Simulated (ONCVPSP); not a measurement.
PBE ONCV dataset for Pa (Z = 91), scalar-relativistic all-electron reference.

The input file (ONCVPSP 4.0.1):

```
# ATOM AND REFERENCE CONFIGURATION
# atsym  z   nc   nv     iexc    psfile
  Pa 91.00   13    5        4      upf
#
#   n    l    f
    1    0    2.00
    2    0    2.00
    2    1    6.00
    3    0    2.00
    3    1    6.00
    3    2   10.00
    4    0    2.00
    4    1    6.00
    4    2   10.00
    4    3   14.00
    5    0    2.00
    5    1    6.00
    5    2   10.00
    5    3    2.00
    6    0    2.00
    6    1    6.00
    6    2    1.00
    7    0    1.50
#
# PSEUDOPOTENTIAL AND OPTIMIZATION
# lmax
    3
#
#   l,   rc,      ep,       ncon, nbas, qcut
    0    2.30    0.00    4    7    6.30
    1    3.10    0.00    4    8    3.90
    2    2.75    0.00    3    8    3.80
    3    2.05    0.00    3    7    8.50
#
# LOCAL POTENTIAL
# lloc, lpopt,  rc(5),   dvloc0
    4    5    1.95    4.00
#
# VANDERBILT-KLEINMAN-BYLANDER PROJECTORs
# l, nproj, debl
    0    2    3.10
    1    1    1.70
    2    2    0.50
    3    2    1.40
#
# MODEL CORE CHARGE
# icmod, fcfact, rcfact
    3    5.25    1.30
#
# LOG DERIVATIVE ANALYSIS
# epsh1, epsh2, depsh
   -3.00    5.00    0.02
#
# OUTPUT GRID
# rlmax, drl
    6.00    0.01
#
# TEST CONFIGURATIONS
# ncnf
    4
# nvcnf
#   n    l    f
    5
    5    3    2.00
    6    0    2.00
    6    1    6.00
    6    2    1.00
    7    0    2.00
#
    5
    5    3    2.00
    6    0    2.00
    6    1    6.00
    6    2    1.00
    7    0    1.00
#
    5
    5    3    2.00
    6    0    2.00
    6    1    6.00
    6    2    1.00
    7    0    0.00
#
    5
    5    3    3.00
    6    0    2.00
    6    1    6.00
    6    2    0.00
    7    0    2.00
#
```

Command:

```bash
oncvpsp.x < Pa.dat > Pa.out
```

The program printed (shortened: citation, most of the input echo, consistency checks and plot data are left out):

```
ONCVPSP  (Optimized Norm-Conservinng Vanderbilt PSeudopotential)
scalar-relativistic version 4.0.1

#   n    l    f        energy (Ha)
    1    0    2.00    -4.1547900E+03
    2    0    2.00    -7.7365877E+02
    2    1    6.00    -6.4471209E+02
    3    0    2.00    -1.9465100E+02
    3    1    6.00    -1.5877359E+02
    3    2   10.00    -1.2723133E+02
    4    0    2.00    -4.9304018E+01
    4    1    6.00    -3.7585746E+01
    4    2   10.00    -2.5646006E+01
    4    3   14.00    -1.2925215E+01
    5    0    2.00    -1.0932419E+01
    5    1    6.00    -7.3408426E+00
    5    2   10.00    -3.5258706E+00
    5    3    2.00    -1.9020769E-01
    6    0    2.00    -1.7832020E+00
    6    1    6.00    -9.2798195E-01
    6    2    1.00    -1.8318257E-01
    7    0    1.50    -2.4135643E-01

Reference configufation results
  iterations    27
  all-electron total energy (Ha)   -2.72058139D+04

Begin loop to  construct optimized pseudo wave functions
and semi-local pseudopoentials for all angular momenta

Calculating optimized projector #   1

 for l=   0

    Fraction of norm inside rc  0.936791
    Optimizing pswf for qcut=   6.30 a_B^-1,  ecut=  19.83 Ha
    Residual kinetic energy error=  1.78D-07 Ha

    Energy error per electron        Cutoff
         Ha          eV             Ha
         0.01000     0.27211        9.34
         0.00100     0.02721       12.20
         0.00010     0.00272       14.46
         0.00001     0.00027       16.33

Calculating optimized projector #   2

 for l=   0

    Fraction of norm inside rc  0.071341
    Optimizing pswf for qcut=   6.30 a_B^-1,  ecut=  19.83 Ha
    Residual kinetic energy error=  9.17D-08 Ha

    Energy error per electron        Cutoff
         Ha          eV             Ha
         0.01000     0.27211        7.97
         0.00100     0.02721       11.38
         0.00010     0.00272       14.08
         0.00001     0.00027       16.28

Calculating optimized projector #   1

 for l=   1

    Fraction of norm inside rc  0.959279
    Optimizing pswf for qcut=   3.90 a_B^-1,  ecut=   7.61 Ha
    Residual kinetic energy error=  1.80D-07 Ha

    Energy error per electron        Cutoff
         Ha          eV             Ha
         0.01000     0.27211        3.52
         0.00100     0.02721        4.69
         0.00010     0.00272        5.63
         0.00001     0.00027        6.49

   Wellstate for l =  2  n =  7
     eigenvalue =   0.3168
     asymptotic potential =   0.8168
     half-point radius =  6.0656

Calculating optimized projector #   1

 for l=   2

    Fraction of norm inside rc  0.439396
    Optimizing pswf for qcut=   3.80 a_B^-1,  ecut=   7.23 Ha
    Residual kinetic energy error=  1.64D-06 Ha

    Energy error per electron        Cutoff
         Ha          eV             Ha
         0.01000     0.27211        3.23
         0.00100     0.02721        4.51
         0.00010     0.00272        5.44
         0.00001     0.00027        6.63

Calculating optimized projector #   2

 for l=   2

    Fraction of norm inside rc  0.217012
    Optimizing pswf for qcut=   3.80 a_B^-1,  ecut=   7.23 Ha
    Residual kinetic energy error=  5.16D-06 Ha

    Energy error per electron        Cutoff
         Ha          eV             Ha
         0.01000     0.27211        3.45
         0.00100     0.02721        4.72
         0.00010     0.00272        5.68
         0.00001     0.00027        7.31

   Wellstate for l =  3  n =  7
     eigenvalue =   1.2098
     asymptotic potential =   1.7098
     half-point radius =  5.0857

Calculating optimized projector #   1

 for l=   3

    Fraction of norm inside rc  0.781518
    Optimizing pswf for qcut=   8.50 a_B^-1,  ecut=  36.16 Ha
    Residual kinetic energy error=  8.60D-07 Ha

    Energy error per electron        Cutoff
         Ha          eV             Ha
         0.01000     0.27211       23.01
         0.00100     0.02721       27.33
         0.00010     0.00272       30.55
         0.00001     0.00027       33.43

Calculating optimized projector #   2

 for l=   3

    Fraction of norm inside rc  0.095870
    Optimizing pswf for qcut=   8.50 a_B^-1,  ecut=  36.16 Ha
    Residual kinetic energy error=  1.91D-06 Ha

    Energy error per electron        Cutoff
         Ha          eV             Ha
         0.01000     0.27211       22.36
         0.00100     0.02721       27.46
         0.00010     0.00272       31.18
         0.00001     0.00027       34.17

Construct Vanderbilt / Kleinmman-Bylander projectors

B matrix Hermiticity error, ll=   0
   1   2    1.5142E-04

  Orthonormal projector coefficients  1.4914E+01 -8.0281E-01

B matrix Hermiticity error, ll=   2
   1   2    2.9543E-05

  Orthonormal projector coefficients  5.4777E-01  3.0680E-01

B matrix Hermiticity error, ll=   3
   1   2   -1.6673E-04

  Orthonormal projector coefficients -8.2541E+00 -2.6123E+00

Model core correction analysis
  based on d2Exc/dn_idn_j

d2excae - all-electron derivatives

   -1.455675D-02   -1.614791D-02   -1.339871D-02   -6.616925D-03
   -3.808443D-03
   -1.614764D-02   -2.343467D-02   -1.866768D-02   -5.346698D-03
   -1.699513D-03
   -1.339838D-02   -1.866762D-02   -2.045152D-02   -1.050938D-02
   -3.577662D-03
   -6.616509D-03   -5.346462D-03   -1.050908D-02   -1.797002D-02
   -1.765963D-02
   -3.807381D-03   -1.699055D-03   -3.576129D-03   -1.765696D-02
   -2.567730D-02

d2excps - pseudofunction derivatives with no core correction

   -2.833717D-02   -2.822589D-02   -2.115619D-02   -7.833548D-03
   -5.031755D-03
   -2.822599D-02   -3.058384D-02   -2.310426D-02   -6.606630D-03
   -2.444228D-03
   -2.115669D-02   -2.310478D-02   -2.146932D-02   -1.072238D-02
   -4.203570D-03
   -7.833208D-03   -6.606493D-03   -1.072202D-02   -1.809665D-02
   -1.780472D-02
   -5.030837D-03   -2.443857D-03   -4.202018D-03   -1.780210D-02
   -2.582861D-02

rms 2nd derivative error    5.309411E-03

rmatch, rhocmatch    1.2652    4.2251

Teter function model core charge with specified parameters

d2excps - pseudofunction derivatives with core correction

   -1.884206D-02   -1.964952D-02   -1.602332D-02   -7.320353D-03
   -4.151573D-03
   -1.964936D-02   -2.250815D-02   -1.818936D-02   -6.112364D-03
   -1.680567D-03
   -1.602318D-02   -1.818940D-02   -1.840989D-02   -1.043618D-02
   -3.753001D-03
   -7.319926D-03   -6.112161D-03   -1.043582D-02   -1.807056D-02
   -1.776014D-02
   -4.150511D-03   -1.680094D-03   -3.751444D-03   -1.775751D-02
   -2.573035D-02

rms 2nd derivative error    1.608145E-03

Pseudoatom total energy  -43.636518

Diagnostic tests using Vanderbilt-Kleinman-Bylander pseudopotentials
  1 or more projectors used as specified by nproj input data

   l    rcore       rmatch      e in        delta e   norm test  slope test

   0   2.3012240   2.3710941  -1.7832020   0.0000003   1.0001510   1.0001471
   0   2.3012240   2.3710941  -0.2413564   0.0000019   1.0000289   1.0000251

   1   3.1035441   3.1977745  -0.9279820   0.0000001   1.0000004   0.9999986

   2   2.7535839   2.8371887  -0.1831826   0.0000064   1.0000439   1.0001574
   2   2.7535839   2.8371887   0.3168174   0.0000041   1.0001319   1.0001319

   3   2.0539849   2.1163484  -0.1902077  -0.0000062   1.0001318   1.0001124
   3   2.0539849   2.1163484   1.2097923  -0.0000049   1.0002551   1.0002551

 Testing for bound ghosts
   n   l    E NL Schr. Eq   E Basis Diag.   E Cutoff

   1   0       -1.783202       -1.783190     35.97
   2   0       -0.241355       -0.222511     35.97

   2   1       -0.927982       -0.927938     23.35

   3   2       -0.183176       -0.181216     45.33

   4   3       -0.190214       -0.189171     70.26

 Testing for highly-localized positive-energy ghosts
       l    <radius>/rc     E Basis Diag.   E Cutoff

       0        0.148786       18.209739     35.97  WARNING - GHOST(+)

Test configuration 0

   n   l     f        eae           eps        diff
   1   0  2.0000-4154.79002422
   2   0  2.0000 -773.65876746
   2   1  6.0000 -644.71208863
   3   0  2.0000 -194.65100103
   3   1  6.0000 -158.77359153
   3   2 10.0000 -127.23133000
   4   0  2.0000  -49.30401843
   4   1  6.0000  -37.58574606
   4   2 10.0000  -25.64600606
   4   3 14.0000  -12.92521539
   5   0  2.0000  -10.93241889
   5   1  6.0000   -7.34084264
   5   2 10.0000   -3.52587060
   5   3  2.0000   -0.19020769   -0.19021393   -6.24D-06
   6   0  2.0000   -1.78320204   -1.78320176    2.90D-07
   6   1  6.0000   -0.92798195   -0.92798190    5.51D-08
   6   2  1.0000   -0.18318257   -0.18317622    6.36D-06
   7   0  1.5000   -0.24135643   -0.24135452    1.91D-06

    Total energies and differences
      AE_ref= -2.72058139D+04  AE_tst= -2.72058139D+04  dif=  0.00D+00
      PS_ref= -4.36365180D+01  PS_tst= -4.36365180D+01  dif= -9.09D-13
      PSP excitation error=  9.09D-13

Test configuration 1

   n   l     f        eae           eps        diff
   1   0  2.0000-4154.68530992
   2   0  2.0000 -773.55449101
   2   1  6.0000 -644.60780147
   3   0  2.0000 -194.54688727
   3   1  6.0000 -158.66947650
   3   2 10.0000 -127.12722405
   4   0  2.0000  -49.19985823
   4   1  6.0000  -37.48158467
   4   2 10.0000  -25.54185322
   4   3 14.0000  -12.82108057
   5   0  2.0000  -10.82828321
   5   1  6.0000   -7.23668636
   5   2 10.0000   -3.42168886
   5   3  2.0000   -0.08632579   -0.08621475    1.11D-04
   6   0  2.0000   -1.67849623   -1.67838600    1.10D-04
   6   1  6.0000   -0.82314797   -0.82318772   -3.97D-05
   6   2  1.0000   -0.08694001   -0.08696714   -2.71D-05
   7   0  2.0000   -0.15294154   -0.15293627    5.27D-06

    Total energies and differences
      AE_ref= -2.72058139D+04  AE_tst= -2.72059121D+04  dif= -9.83D-02
      PS_ref= -4.36365180D+01  PS_tst= -4.37348349D+01  dif= -9.83D-02
      PSP excitation error=  5.72D-05

Test configuration 2

   n   l     f        eae           eps        diff
   1   0  2.0000-4154.90484182
   2   0  2.0000 -773.77307623
   2   1  6.0000 -644.82640850
   3   0  2.0000 -194.76509858
   3   1  6.0000 -158.88768961
   3   2 10.0000 -127.34542134
   4   0  2.0000  -49.41815197
   4   1  6.0000  -37.69987797
   4   2 10.0000  -25.76012630
   4   3 14.0000  -13.03931303
   5   0  2.0000  -11.04646966
   5   1  6.0000   -7.45489924
   5   2 10.0000   -3.63992666
   5   3  2.0000   -0.30351934   -0.30360876   -8.94D-05
   6   0  2.0000   -1.89764800   -1.89773140   -8.34D-05
   6   1  6.0000   -1.04214808   -1.04208116    6.69D-05
   6   2  1.0000   -0.28714305   -0.28708598    5.71D-05
   7   0  1.0000   -0.33524932   -0.33524620    3.12D-06

    Total energies and differences
      AE_ref= -2.72058139D+04  AE_tst= -2.72056700D+04  dif=  1.44D-01
      PS_ref= -4.36365180D+01  PS_tst= -4.34925735D+01  dif=  1.44D-01
      PSP excitation error= -7.52D-05

Test configuration 3

   n   l     f        eae           eps        diff
   1   0  2.0000-4155.16060262
   2   0  2.0000 -774.02761036
   2   1  6.0000 -645.08096444
   3   0  2.0000 -195.01908054
   3   1  6.0000 -159.14167013
   3   2 10.0000 -127.59939485
   4   0  2.0000  -49.67216155
   4   1  6.0000  -37.95387320
   4   2 10.0000  -26.01408743
   4   3 14.0000  -13.29321723
   5   0  2.0000  -11.30010344
   5   1  6.0000   -7.70848227
   5   2 10.0000   -3.89339336
   5   3  2.0000   -0.55399868   -0.55404333   -4.47D-05
   6   0  2.0000   -2.15114601   -2.15122845   -8.24D-05
   6   1  6.0000   -1.29344653   -1.29309759    3.49D-04
   6   2  1.0000   -0.51443198   -0.51414791    2.84D-04

    Total energies and differences
      AE_ref= -2.72058139D+04  AE_tst= -2.72052355D+04  dif=  5.78D-01
      PS_ref= -4.36365180D+01  PS_tst= -4.30578427D+01  dif=  5.79D-01
      PSP excitation error= -2.46D-04

Test configuration 4

sratom: WARNING failed to converge
run_config: WARNING  for AE atom,
 WARNING no output for configuration 5
run_config: WARNING self-consistency failed to converge
```

The run took about 6.4 s on one core of a shared server CPU.
